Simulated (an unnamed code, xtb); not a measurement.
# Relative energy of two structures of CH3BrFIn

We compare X, `F[CH2][InH][Br]`, a singlet, with Y, a singlet given by its coordinates. Both are gas-phase species (loosely bound parts included), relaxed with B3LYP-D3(BJ)/def2-SVP; the shapes shown needn't be the lowest conformers.

X (Å):

```xyz
7

C    -1.0029    0.7637   -0.8112
Br    0.8137   -0.3239    2.4485
F    -0.9803    0.9284   -2.1819
In    0.9005   -0.0450   -0.0674
H    -1.8160    0.0723   -0.5310
H    -1.1918    1.7341   -0.3209
H     2.3938   -0.5184   -0.7857
```

Y (Å):

```tsv
atom	x (Å)	y (Å)	z (Å)
C	0.1769	0.0888	-0.8649
Br	-1.6667	-0.1331	-0.2099
F	1.1113	-2.1515	0.8778
In	-0.6410	-2.6801	1.7839
H	0.4812	1.1109	-0.6155
H	0.1491	-0.0648	-1.9488
H	0.7761	-0.6719	-0.3434
```

Close contacts (Å): C1–Br2 1.97, Br2–In4 3.39, F3–In4 2.04, C1–H5 1.10, C1–H6 1.10, C1–H7 1.10.

Q: Estimate which is lower in electronic energy at CCSD(T)/def2-SVP + ΔMP2/def2-TZVPP, and by roughly how much.

A: The CCSD(T)/def2-SVP + ΔMP2/def2-TZVPP calculation puts structure Y lower, by 33.5 kcal/mol.

Level by level:

| level | geometry | E(Y) − E(X) (kcal/mol) | departure from the last row (kcal/mol) | job, with rough time for the two |
| --- | --- | --- | --- | --- |
| B3LYP-D3(BJ)/def2-SVP | B3LYP-D3(BJ)/def2-SVP | −34.0 | −0.5 | optimisation, 78 s |
| HF/def2-SVP | B3LYP-D3(BJ)/def2-SVP | −24.8 | +8.7 | part of the CCSD(T) run |
| MP2/def2-SVP | B3LYP-D3(BJ)/def2-SVP | −27.0 | +6.5 | part of the CCSD(T) run |
| CCSD(T)/def2-SVP | B3LYP-D3(BJ)/def2-SVP | −28.1 | +5.4 | single point |
| CCSD(T)/def2-SVP + ΔMP2/def2-TZVPP | B3LYP-D3(BJ)/def2-SVP | −33.5 |  | single point, 37 s |

The levels shown agree on the order. The largest departure from CCSD(T)/def2-SVP + ΔMP2/def2-TZVPP is that of HF/def2-SVP, 8.7 kcal/mol. Levels run at GFN2-xTB geometries aren't shown. The last row adds to CCSD(T) the change of the MP2 difference between the two basis sets, here −5.4 kcal/mol, a large step that makes the value less sure.

With harmonic frequencies from B3LYP-D3(BJ)/def2-SVP (ideal gas, rigid rotor, one conformer each, 298.15 K, 1 atm): on the last row, ΔE + ΔZPE = −30.8 kcal/mol. A mode under 50 cm⁻¹ makes harmonic enthalpies and free energies unreliable, so none is given.

The correlated steps freeze 15 core orbitals; the filled d shell of Br and In is correlated, in a basis made for valence electrons. Atoms past krypton carry core potentials in the def2 sets and no spin–orbit term is included. Codes used: unnamed code; the last row on 2 threads of Intel(R) Xeon(R) Processor @ 2.70GHz on a shared host.

Run times: inputs of 7 atoms, on 2 threads of Intel Xeon at 2.7 GHz. The machines were shared, so the times are rough. The unnamed code was a development build.
